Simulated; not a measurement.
Valence configurations of Cf (all share [Rn]). All-electron calculation, scalar-relativistic Kohn-Sham, BLYP, spin-polarised, spherical densities, finite nucleus; open shells are filled with parallel spins first (spin-orbit coupling, left out, can overturn this in heavy ions); Fermi nuclear charge, rms radius 5.84 fm (estimated from 0.836 A^(1/3) + 0.57 fm). Program: a radial shooting solver on a logarithmic mesh with Libxc functionals. Energies are relative to 5f10 7s2; eigenvalues in eV for spin up.

valence           E (eV)  moment (Bohr magnetons)    e(5f)   e(6d)   e(7p)   e(7s)
5f10 7s2           0.000                        4   -4.787       -       -  -3.959
5f10 7s1 7p1       2.884                        6   -6.436       -  -1.687  -5.279
5f10.5 7s1.5       0.937                        4   -2.488       -       -  -3.576
5f10 6d1 7s1       2.703                        6   -4.425  -0.929       -  -4.190
5f10 7s1.5 7p0.5   1.469                        5   -5.674       -  -1.292  -4.670
5f9 6d1 7s2        3.102                        6   -9.185  -1.972       -  -4.747
5f9 6d1 7s1 7p1    6.130                        8  -10.676  -3.290  -1.871  -5.957
5f8 6d1 7s2 7p1   11.008                        8  -16.448  -4.969  -2.068  -6.732

NIST lists [Rn] 5f10 7s2 as the ground configuration; this level of theory agrees among the configurations tried. The energies are those of spherical high-spin densities, not of single terms. No valid solution was reached for [Rn] 5f11 7s1; [Rn] 5f11.5 7s0.5.

Timing: 10 timed runs behind this (2 unconverged or failed) lasted 0.39 to 3.8 s of wall time each (median 0.41 s), on one thread (processor not recorded).
